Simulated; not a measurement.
Reactions of C2H7ClSi2, SMILES `C=C(Cl)[SiH2][SiH3]`.

Gas-phase electronic energies from the program, PBE0-D4/def2-TZVP geometries. CCSD(T)/CBS adds triple-zeta CCSD(T) − MP2 to the extrapolated MP2 energy (def2 sets, frozen cores). This one scheme is used for every species. Functionals use def2-TZVPP. Each species was taken in one conformer, which may not be the lowest. Close contacts that the SMILES don't draw, and that count in the energies: Al···Cl 2.59 Å in `C=C(Cl)[SiH2][AlH2]`.

```tsv
reaction	CCSD/CBS(def2) (eV)	HF/CBS(def2) (eV)	B2PLYP (eV)	ωB97X-V (eV)
`C=C(Cl)[SiH2][SiH3]` + `[CH2]1[NH][AlH]1` → `[SiH3][SiH2][N]1[CH2][AlH]1` + `C=CCl`	-0.68	-0.81	-0.69	-0.66
`C=C(Cl)[SiH2][SiH3]` + `[CH3][AlH2]` → `C=[C](Cl)[AlH][CH3]` + disilane	-0.19	-0.22	-0.21	-0.17
`C=C(Cl)[SiH2][SiH3]` + `N=[C](F)[AlH2]` → `N=C(F)[SiH3]` + `C=C(Cl)[SiH2][AlH2]`	0.01	0.12	0.02	-0.02
`C=C(Cl)[SiH2][SiH3]` + `CC[O][AlH2]` → `[AlH2][SiH2][SiH3]` + `C=C(Cl)OCC`	1.89	1.94	1.86	1.75
`C=C(Cl)[SiH2][SiH3]` + `[SiH3][BH][AlH][SiH3]` → `[SiH3]B[SiH2][SiH3]` + `C=[C](Cl)[AlH][SiH3]`	-0.24	-0.19	-0.27	-0.25
```

Problem. Give the CCSD(T)/CBS values in the same order. (Best estimate.)

Solution. The program gave: -0.66, -0.18, -0.02, 1.86, -0.26 eV.

Largest T1 diagnostic: 0.015, for `[SiH3]B[SiH2][SiH3]`.

Wall times of runs on species here: CCSD(T)/def2-TZVPP single point (16 runs), 4.2 s to 2.9 min each. They ran on 2 to 4 threads of various AMD EPYC, Arm Neoverse and Intel Xeon processors (where recorded), plus one NVIDIA H100 GPU for one of the runs. Some shared hosts and GPUs; development build.
